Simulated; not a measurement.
Results of a calculation; reference values are marked as such.
Lu3+, configuration [Xe] 4f13 6p1 (not the ground configuration).

Code: a radial shooting solver on a logarithmic mesh with Libxc functionals. Model: scalar-relativistic Kohn-Sham, exchange-only PBE, spin-polarised, spherical densities, finite nucleus; open shells are filled with parallel spins first (spin-orbit coupling, left out, can overturn this in heavy ions); Fermi nuclear charge, rms radius 5.37 fm.

Energy parts (eV):
part                  energy
total             -396064.53
kinetic            432767.91
electron-nucleus  -973480.58
Hartree            152665.84
exchange            -8017.71

Orbitals (lengths in bohr, moments of r in powers of bohr; r(90%) holds 90 % of the orbital's charge):
orbital  occ.  eigenvalue (eV)  r(90%)
1s up       1        -63265.15  0.0351
1s down     1        -63265.14  0.0351
2s up       1        -10802.13   0.127
2s down     1        -10802.11   0.127
2p up       3        -9509.512   0.119
2p down     3        -9509.490   0.119
3s up       1        -2478.704   0.312
3s down     1        -2478.170   0.312
3p up       3        -2090.681   0.318
3p down     3        -2090.145   0.318
3d up       5        -1624.265   0.299
3d down     5        -1623.854   0.299
4s up       1        -524.8070   0.686
4s down     1        -523.7331   0.686
4p up       3        -397.2780   0.737
4p down     3        -396.2258   0.737
4d up       5        -230.8073   0.819
4d down     5        -229.7722   0.820
4f up       7         -47.5148    1.15
4f down     6         -46.5383    1.16
5s up       1         -95.5836    1.65
5s down     1         -95.0066    1.65
5p up       3         -64.7126    1.94
5p down     3         -64.2164    1.94
5d up       0         -29.6389    2.92
5d down     0         -28.9870    2.84
6s up       0         -27.7820    3.94
6s down     0         -26.4475    3.84
6p up       1         -21.1012    4.70

The highest occupied level is 6p up at -21.101 eV. The configuration is held as typed, so some empty levels lie below it. The density falls to 0.001 e/bohr^3 at r = 4.22 bohr. The electron density at the nucleus is 1.177e+06 e/bohr^3 (large components only). Spin moment in Bohr magnetons: 2.

The calculation behind this took 0.38 s of wall time on one thread (processor not recorded).
